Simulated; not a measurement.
Kinetic energies: the exact non-interacting value of the Kohn-Sham orbitals and orbital-free approximations, in hartree. Species: Tb4+ [Xe] 4f7; Au+ [Xe] 4f14 5d10; Ge3+ [Ar] 3d10 4s1; Sb4+ [Kr] 4d10 5s1; As4+ [Ar] 3d10 4s1. Method: non-relativistic Kohn-Sham, PBE, spin-polarised, spherical densities, point nucleus; computed with a radial shooting solver on a logarithmic mesh with Libxc functionals. Every spin shell is full or empty, so the densities are truly spherical. Functionals are evaluated on that one density, not self-consistently.

exact: Tb4+ 11223.3; Au+ 17864.5; Ge3+ 2073.26; Sb4+ 6309.72; As4+ 2230.34
Thomas-Fermi: Tb4+ 10666; Au+ 17035; Ge3+ 1945.2; Sb4+ 5977.8; As4+ 2094.2
von Weizsacker: Tb4+ 4277.5; Au+ 6352.0; Ge3+ 1002.3; Sb4+ 2607.3; As4+ 1068.0
TF + vW: Tb4+ 14943; Au+ 23387; Ge3+ 2947.5; Sb4+ 8585.1; As4+ 3162.3
TF + vW/9: Tb4+ 11141; Au+ 17740; Ge3+ 2056.5; Sb4+ 6267.5; As4+ 2212.9
LC94: Tb4+ 11222; Au+ 17866; Ge3+ 2072.3; Sb4+ 6314.3; As4+ 2229.8
APBEK: Tb4+ 11227; Au+ 17871; Ge3+ 2074.0; Sb4+ 6317.6; As4+ 2231.6
revAPBEK: Tb4+ 11244; Au+ 17896; Ge3+ 2078.8; Sb4+ 6328.8; As4+ 2236.7
Perdew 92: Tb4+ 11142; Au+ 17742; Ge3+ 2056.8; Sb4+ 6268.0; As4+ 2213.1
Thakkar: Tb4+ 11141; Au+ 17724; Ge3+ 2062.5; Sb4+ 6273.6; As4+ 2219.0
Pearson: Tb4+ 11120; Au+ 17713; Ge3+ 2048.2; Sb4+ 6252.3; As4+ 2204.1
LKT: Tb4+ 13163; Au+ 20719; Ge3+ 2547.0; Sb4+ 7513.2; As4+ 2734.9
PG1: Tb4+ 12739; Au+ 20090; Ge3+ 2448.4; Sb4+ 7255.3; As4+ 2629.8
DePristo-Kress: Tb4+ 11201; Au+ 17828; Ge3+ 2070.3; Sb4+ 6304.0; As4+ 2227.5

Run times: 5 timed runs behind this needed 0.19 to 0.32 s of wall time each (median 0.23 s), on one thread (processor not recorded).
